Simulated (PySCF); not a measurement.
All values below come from B3LYP-D3(BJ)/def2-TZVP // B3LYP-D3(BJ)/def2-SVP (PySCF). Gas-phase values, no solvent. One relaxed conformer stands for a flexible species; it need not be the lowest. B3LYP has the VWN-RPA correlation part, as in Gaussian. Delta-SCF ions had no search for a lower state. 

Reference species (SMILES): `Bc1ccncc1` (neutral, multiplicity 1).

The LUMO comes out as -2.75 eV. The vertical ionisation energy (Delta-SCF) comes out as 9.58 eV.

Changed species: `c1c(cncc1)B`.

Problem. Predict the effect on the LUMO and vertical ionisation energy (Delta-SCF).

Solution. the LUMO increases by 0.24 eV, to -2.51 eV; the vertical ionisation energy (Delta-SCF) drops by 0.04 eV, to 9.54 eV.
